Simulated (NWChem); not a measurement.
Species: bifluoride (HF$_{2}$ anion); SMILES of its parts F.[F-]

```xyz
3

F      0.0000     0.0000    -1.1503
H      0.0000     0.0000     0.0000
F      0.0000     0.0000     1.1503
```
Atoms are numbered in this order, from 1.

Level: B3LYP/def2-SVPD (NWChem), optimised geometry, unscaled harmonic frequencies. 

| frequency (cm⁻¹) | IR intensity (km/mol) |
|---|---|
| 615 | 0.0 |
| 1287 | 3324.1 |
| 1304 | 80.4 |
| 1304 | 80.4 |

| Property | Result |
|---|---|
| zero-point energy | 6.4 kcal/mol |
| thermal correction to the enthalpy at 298.15 K (with zero-point energy) | 8.6 kcal/mol |
| heat capacity Cv | 6.4 cal/(mol K) |
| entropy at 298.15 K and 1 atm (symmetry number 2) | 50.8 cal/(mol K) |

Rigid rotor and harmonic oscillator.
